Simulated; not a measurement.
`O=CSB[SiH3]` + `[OH][AlH2]` → `[AlH2][O][SiH3]` + `BSC=O`  (cleavage of the Si–B bond)

Computed with an electronic-structure code on PBE0-D4/def2-TZVP structures; ΔE is electronic, products minus reactants. CCSD(T)/CBS adds triple-zeta CCSD(T) − MP2 to the extrapolated MP2 energy (def2 sets, frozen cores). This one scheme is used for every species. DFT in def2-TZVPP. B3LYP here is the variant with VWN-RPA as its local correlation; programs differ in this. One conformer a species, not always the lowest.

`O=CSB[SiH3]`:

Z-matrix (Å, degrees):
```
Si
B 1 2.013
H 1 1.489 2 107.4
H 1 1.489 2 107.4 3 -116.3
H 1 1.488 2 117.4 3 121.9
S 2 1.766 1 132.3 3 -121.8
H 2 1.196 1 116.0 3 58.2
C 6 1.801 2 104.4 1 -0.0
O 8 1.188 6 122.3 2 179.9
H 8 1.104 6 113.2 2 -0.1
```

`[OH][AlH2]`:

```xyz
5

O    -0.770    0.047    0.941
Al    0.458   -0.001   -0.228
H    -1.700   -0.006    0.729
H     0.078   -0.140   -1.760
H     1.934    0.100    0.317
```

`[AlH2][O][SiH3]`:

```xyz
8

Al   -0.754   -1.710    0.065
O    -0.080   -0.170    0.023
Si    0.578    1.312   -0.048
H    -2.205   -1.866    0.668
H     0.103   -2.910   -0.498
H     1.352    1.582    1.193
H    -0.485    2.343   -0.185
H     1.493    1.417   -1.216
```

`BSC=O`:

Cartesian coordinates in Å:
```
B 0.235 1.064 -0.813
S -1.004 0.530 0.327
C -0.309 -1.051 0.852
O -0.841 -1.762 1.640
H 0.071 2.111 -1.354
H 1.191 0.376 -1.010
H 0.656 -1.268 0.357
```

```
             level  ΔE (kJ/mol)
           PBE0-D4       -109.8
          B3LYP-D4       -125.8
               PBE       -101.4
              PBE0       -112.0
    MP2/def2-TZVPP       -132.1
SCS-MP2/def2-TZVPP       -137.9
   CCSD/def2-TZVPP       -130.6
    CCSD/CBS(def2)       -130.0
```

**Question.** What does CCSD(T)/CBS give? (An estimate is asked.)

**Answer.** The program gave: -124.8 kJ/mol. The listed levels differ from it by 15.0, -1.0, 23.4, 12.8, -7.3, -13.1, -5.8, -5.2 kJ/mol.

Largest T1 diagnostic among the species: 0.018.

In def2-TZVPP, CCSD(T) changes the Hartree–Fock value by +35.5 kJ/mol (the triples alone add +5.3 kJ/mol) and MP2 changes it by +28.7 kJ/mol. From PBE to PBE0 (25 % exact exchange), in def2-TZVPP and without D4, ΔE moves by −10.6 kJ/mol.

CCSD(T)/CBS has its own doubt, a few kJ/mol and more with outer-core shells, so smaller differences from it don't rank the levels.

Wall times of runs on species here (5 to 10 atoms): PBE0-D4/def2-TZVPP single point (4 runs), 0.7 to 2.4 s each; B3LYP-D4/def2-TZVPP single point (4 runs), 0.85 to 3.1 s each; PBE0-D4/def2-TZVP relaxation (4 runs), 2.9 to 28 s each; CCSD(T)/def2-TZVPP single point (4 runs), 2.9 to 41 s each; PBE0-D4/def2-TZVP vibrational analysis (3 runs), 22 to 78 s each. They ran on 2 to 4 threads of various AMD EPYC, Arm Neoverse and Intel Xeon processors (where recorded). Some hosts were shared, and the program was a development build.
